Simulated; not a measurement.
The numbers below are computed, except where a source is named.
All-electron atom: Sb4+ in [Kr] 4d9 5s1 6s1 (not the ground configuration). Level of theory: Dirac Kohn-Sham, PBE, spin-unpolarised, spherical densities, finite nucleus; open shells fill j = l - 1/2 first; Fermi nuclear charge, rms radius 4.6802 fm (a radial shooting solver on a logarithmic mesh with Libxc functionals).

Normalised radial functions P(r) = r R(r) (large component), r in bohr:

| r | 4s1/2 | 4p3/2 | 5p3/2 |
|---|---|---|---|
| 0.001322 | 0.0745 | 0.0013 | 0.0005 |
| 0.001539 | 0.0847 | 0.0017 | 0.0007 |
| 0.001777 | 0.0956 | 0.0023 | 0.0009 |
| 0.002069 | 0.1083 | 0.0030 | 0.0012 |
| 0.00239 | 0.1216 | 0.0040 | 0.0016 |
| 0.002782 | 0.1370 | 0.0053 | 0.0021 |
| 0.003239 | 0.1538 | 0.0071 | 0.0028 |
| 0.00374 | 0.1708 | 0.0093 | 0.0037 |
| 0.004354 | 0.1899 | 0.0123 | 0.0049 |
| 0.005029 | 0.2088 | 0.0160 | 0.0064 |
| 0.005854 | 0.2290 | 0.0211 | 0.0085 |
| 0.006761 | 0.2479 | 0.0274 | 0.0110 |
| 0.007871 | 0.2668 | 0.0359 | 0.0144 |
| 0.009163 | 0.2833 | 0.0468 | 0.0187 |
| 0.01058 | 0.2954 | 0.0599 | 0.0240 |
| 0.01232 | 0.3026 | 0.0772 | 0.0309 |
| 0.01423 | 0.3022 | 0.0975 | 0.0390 |
| 0.01656 | 0.2917 | 0.1236 | 0.0495 |
| 0.01913 | 0.2698 | 0.1534 | 0.0614 |
| 0.02227 | 0.2314 | 0.1903 | 0.0761 |
| 0.02592 | 0.1753 | 0.2328 | 0.0931 |
| 0.02994 | 0.1047 | 0.2774 | 0.1109 |
| 0.03485 | 0.0122 | 0.3272 | 0.1308 |
| 0.04025 | -0.0897 | 0.3740 | 0.1494 |
| 0.04686 | -0.2060 | 0.4182 | 0.1669 |
| 0.05412 | -0.3152 | 0.4490 | 0.1790 |
| 0.063 | -0.4152 | 0.4613 | 0.1835 |
| 0.07334 | -0.4814 | 0.4432 | 0.1758 |
| 0.0847 | -0.4950 | 0.3891 | 0.1536 |
| 0.09861 | -0.4409 | 0.2861 | 0.1116 |
| 0.1139 | -0.3161 | 0.1434 | 0.0538 |
| 0.1326 | -0.1102 | -0.0482 | -0.0234 |
| 0.1531 | 0.1353 | -0.2519 | -0.1049 |
| 0.1782 | 0.4069 | -0.4610 | -0.1874 |
| 0.2075 | 0.6329 | -0.6237 | -0.2494 |
| 0.2396 | 0.7461 | -0.6947 | -0.2725 |
| 0.279 | 0.7081 | -0.6465 | -0.2448 |
| 0.3222 | 0.5026 | -0.4689 | -0.1637 |
| 0.3751 | 0.1277 | -0.1539 | -0.0274 |
| 0.4332 | -0.3158 | 0.2243 | 0.1289 |
| 0.5043 | -0.7808 | 0.6383 | 0.2873 |
| 0.5871 | -1.1399 | 0.9874 | 0.3972 |
| 0.678 | -1.3127 | 1.1948 | 0.4220 |
| 0.7893 | -1.2960 | 1.2492 | 0.3446 |
| 0.9115 | -1.1241 | 1.1537 | 0.1773 |
| 1.061 | -0.8510 | 0.9440 | -0.0695 |
| 1.226 | -0.5796 | 0.7011 | -0.3271 |
| 1.427 | -0.3385 | 0.4559 | -0.5720 |
| 1.661 | -0.1708 | 0.2610 | -0.7413 |
| 1.918 | -0.0770 | 0.1351 | -0.8038 |
| 2.233 | -0.0278 | 0.0578 | -0.7622 |
| 2.579 | -0.0087 | 0.0219 | -0.6407 |
| 3.002 | -0.0020 | 0.0064 | -0.4720 |
| 3.467 | -0.0004 | 0.0016 | -0.3133 |
| 4.036 | -0.0001 | 0.0003 | -0.1740 |
| 4.699 | 0.0000 | 0.0000 | -0.0798 |
| 5.427 | 0.0000 | 0.0000 | -0.0315 |
| 6.318 | 0.0000 | 0.0000 | -0.0094 |
| 7.296 | 0.0000 | 0.0000 | -0.0023 |
| 8.494 | 0.0000 | 0.0000 | -0.0004 |
| 9.81 | 0.0000 | 0.0000 | -0.0001 |
| 11.42 | 0.0000 | 0.0000 | 0.0000 |

4s1/2: eigenvalue -204.23 eV, 3 radial nodes at r = 0.0355, 0.142, 0.392 bohr, <r> = 0.786 bohr, 90 % of the charge inside 1.13 bohr. 4p3/2: eigenvalue -154.14 eV, 2 radial nodes at r = 0.128, 0.399 bohr, <r> = 0.852 bohr, 90 % of the charge inside 1.25 bohr. 5p3/2 (empty): eigenvalue -43.724 eV, 3 radial nodes at r = 0.127, 0.385, 1.02 bohr, <r> = 2.15 bohr, 90 % of the charge inside 3.09 bohr.

Run time: the run behind this took 0.16 s on one thread (processor not recorded).
